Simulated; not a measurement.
(MeBe-mu-H)2 (C2H8Be2), relaxed as a singlet with RKS PBE-D4/def2-TZVP, starting from the GFN2-xTB geometry. Force threshold 0.02 eV/Å.

Start:

Cartesian coordinates in Å:
```
Be 0.653 -0.063 0.779
C 1.807 -0.174 2.096
H 0.782 0.321 -0.645
Be -0.660 0.042 -0.775
C -1.808 0.176 -2.095
H -0.789 -0.343 0.649
H 1.377 -0.192 3.097
H 2.539 0.634 2.128
H 2.416 -1.080 2.051
H -2.276 1.161 -2.143
H -2.650 -0.515 -2.049
H -1.390 0.032 -3.092
```

```tsv
step	energy (eV)	largest force component (eV/Å)	SCF passes
1	-3003.0944	0.817	17
2	-3003.2093	0.351	18
3	-3003.2165	0.022	19
4	-3003.2167	0.005	19
```

Force components are those of the run's own axes.

End:

Cartesian coordinates in Å:
```
Be 0.6466 -0.0568 0.7718
C 1.7556 -0.1658 2.0409
H 0.7999 0.3323 -0.6575
Be -0.6563 0.0430 -0.7647
C -1.7575 0.1651 -2.0393
H -0.8092 -0.3463 0.6641
H 1.2867 -0.1893 3.0367
H 2.4879 0.6582 2.0366
H 2.3491 -1.0943 1.9532
H -2.2097 1.1741 -2.0556
H -2.5974 -0.5428 -1.9571
H -1.2956 0.0226 -3.0291
```

By distances, no bond broke or formed. The bond that changes most is Be1–C2, from 1.76 to 1.69 Å (atoms count from 1).

No frequencies were taken in this run, so the end may be a saddle point.

Run time 6 s (2 threads of Arm Neoverse V1 on a shared host).
